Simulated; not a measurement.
A set of 12 reactions (ligand exchange), with CCSD(T)/CBS values in kJ/mol:

```csv
reaction,ΔE
`[NH2][Hf]([F])([F])[F]` + H₂Se → `[F][Hf]([F])([F])[SeH]` + NH₃,-33.5
`O=C[CH2][ZnH]` + CH₃OH → `C[O][ZnH]` + `CC=O`,-39.8
`BC(C)(C)F` + `CBS` → `BSBC` + `CC(C)F`,-84.8
`F[SiH]([SiH3])O[SiH3]` + `OC=S` → `F[SiH]([SiH3])OC=S` + `O[SiH3]`,32.4
`CBC(C)Cl` + `BNC` → `BN(C)BC` + `CCCl`,-87.3
`C[SiH](Cl)[GeH3]` + `O[SiH2]S` → `O[SiH2][S][GeH3]` + `C[SiH2]Cl`,-32.6
`BC1(B)C[SiH2]1` + `[NH2][Al]([F])[SH]` → `B[NH][Al]([F])[SH]` + `BC1C[SiH2]1`,-76.4
`N[SiH2]O[Si](N)(O)O` + `O=CO` → `N[SiH2]OC=O` + `N[Si](O)(O)O`,28.7
`C[SiH]([AlH2])N[SiH3]` + `C=NCS` → `C=NCS[SiH3]` + `C[SiH](N)[AlH2]`,16.0
`[NH2][Mg][SH]` + `[SiH3]N[SiH3]` → `[NH2][Mg][N]([SiH3])[SiH3]` + H₂S,32.6
`B[SiH2]O[SiH2]F` + `OCF` → `BOCF` + `F[SiH2]O[SiH3]`,-160.2
`O[BH][AlH][F]` + CH₃OH → `C[O][AlH][F]` + `BO`,-178.8
```

Gas-phase electronic energies from the program, PBE0-D4/def2-TZVP geometries. CCSD(T)/CBS adds triple-zeta CCSD(T) − MP2 to the extrapolated MP2 energy (def2 sets, frozen cores). This one scheme is used for every species. DFT in def2-TZVPP. B3LYP here is the variant with VWN-RPA as its local correlation; programs differ in this. Elements past krypton have def2 core potentials. For Ge, Hf, Mg, Se outer-core shells are correlated without core-valence functions, which leaves a few kJ/mol of doubt a bond. Scalar relativity is left out up to krypton. Each species was taken in one conformer, which may not be the lowest. Close contacts that the SMILES don't draw, and that count in the energies: Cl···B 2.30 Å in `CBC(C)Cl`; H···Al 2.02 Å in `B[NH][Al]([F])[SH]`; H···Al 2.00 Å in `C[SiH]([AlH2])N[SiH3]`.

Give the mean, mean absolute and largest difference (level minus CCSD(T)/CBS, kJ/mol) for: PBE-D4, r2SCAN-D4, PBE0-D4, B3LYP-D4, ωB97X-V, ωB97M-V, B2PLYP, PBE0, B3LYP, CCSD/def2-TZVPP, HF/def2-QZVPP, SCS-MP2/def2-QZVPP, HF/CBS(def2), MP2/CBS(def2). (An estimate is asked.)

The program gave:
```json
{"level": "PBE-D4", "mean": "4.7", "mean absolute": "7.1", "largest": "16.4"}
{"level": "r2SCAN-D4", "mean": "1.2", "mean absolute": "3.4", "largest": "-8.9"}
{"level": "PBE0-D4", "mean": "3.9", "mean absolute": "5.6", "largest": "11.9"}
{"level": "B3LYP-D4", "mean": "1.6", "mean absolute": "2.7", "largest": "7.1"}
{"level": "ωB97X-V", "mean": "1.9", "mean absolute": "2.4", "largest": "9.4"}
{"level": "ωB97M-V", "mean": "1.4", "mean absolute": "3.1", "largest": "8.9"}
{"level": "B2PLYP", "mean": "-1.1", "mean absolute": "3.2", "largest": "9.0"}
{"level": "PBE0", "mean": "3.3", "mean absolute": "5.7", "largest": "14.2"}
{"level": "B3LYP", "mean": "0.5", "mean absolute": "3.8", "largest": "13.9"}
{"level": "CCSD/def2-TZVPP", "mean": "0.4", "mean absolute": "1.8", "largest": "4.2"}
{"level": "HF/def2-QZVPP", "mean": "-3.0", "mean absolute": "10.8", "largest": "-19.3"}
{"level": "SCS-MP2/def2-QZVPP", "mean": "-2.7", "mean absolute": "3.9", "largest": "-10.4"}
{"level": "HF/CBS(def2)", "mean": "-3.1", "mean absolute": "10.9", "largest": "-19.4"}
{"level": "MP2/CBS(def2)", "mean": "-2.5", "mean absolute": "3.6", "largest": "-10.7"}
```

The largest T1 diagnostic in the set is 0.018, for `OC=S` (customary mark 0.02).

CCSD(T)/CBS is a level of theory with its own doubt, and the functionals carry their triple-zeta basis error, so these figures describe this set and don't rank the functionals.

Wall-clock times of runs on species here (3 to 15 atoms): PBE-D4/def2-TZVPP single point (47 runs), 0.2 to 8.5 s each on 2 to 4 threads, plus one NVIDIA H100 GPU for 2 of the runs; B3LYP-D4/def2-TZVPP single point (47 runs), 0.25 to 26 s each on 2 to 4 threads, plus one NVIDIA H100 GPU for 2 of the runs; wB97X-V/def2-TZVPP single point (47 runs), 0.45 to 42 s each on 2 to 4 threads, plus one NVIDIA H100 GPU for 2 of the runs; MP2/def2-QZVPP single point (36 runs), 4.3 to 48 s each on 2 to 4 threads, plus one NVIDIA H100 GPU for 3 of the runs; CCSD(T)/def2-QZVPP single point (8 runs), 7.5 s to 8 min each on 2 threads, plus one NVIDIA H100 GPU for one of the runs; PBE0-D4/def2-TZVP vibrational analysis (37 runs), 2.9 s to 4.4 min each on 2 to 4 threads, plus one NVIDIA H100 GPU for one of the runs. They ran on various AMD EPYC, Arm Neoverse and Intel Xeon processors (where recorded). Some hosts and some GPUs were shared, and the program was a development build.
